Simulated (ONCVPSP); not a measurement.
**PW91 ONCV dataset for radium (Ra), scalar-relativistic all-electron reference.**

ONCVPSP 4.0.1 input, shortened (lines: element, Z, core and valence counts, functional; n l f; lmax; l rc ep ncon nbas qcut; lloc lpopt rc5 dvloc0; l nproj debl; icmod fcfact rcfact), PW91, scalar-relativistic:

```
  Ra 88.00   15    1  -109134      upf
    1    0    2.00
    2    0    2.00
    2    1    6.00
    3    0    2.00
    3    1    6.00
    3    2   10.00
    4    0    2.00
    4    1    6.00
    4    2   10.00
    4    3   14.00
    5    0    2.00
    5    1    6.00
    5    2   10.00
    6    0    2.00
    6    1    6.00
    7    0    1.50
    2
    0    3.10    0.00    5    9    1.70
    1    2.80    0.47    4    7    2.70
    2    2.65    0.24    4    9    3.30
    4    5    2.50   -1.00
    0    2    0.90
    1    2    0.90
    2    1    2.80
    0    0.00    0.00
```

All-electron outer shells of the reference configuration (PW91, scalar-relativistic, ld1.x):

| shell | level (eV) | outermost node (bohr) | outermost maximum (bohr) |
| --- | --- | --- | --- |
| 7s | -5.46 | 1.99 | 3.95 |

(1) Does the generator finish with these settings?

Results:

(1) No. ONCVPSP 4.0.1 stopped with "optimize: ERROR ps0norm > uunorm, code will stop": the continuity conditions at rc already need more norm inside rc than the all-electron wave has, so norm conservation cannot be met. It happened in the s channel.

Time and hardware: the ONCVPSP run behind this lasted 0.4 s of wall time on one thread (processor not recorded).
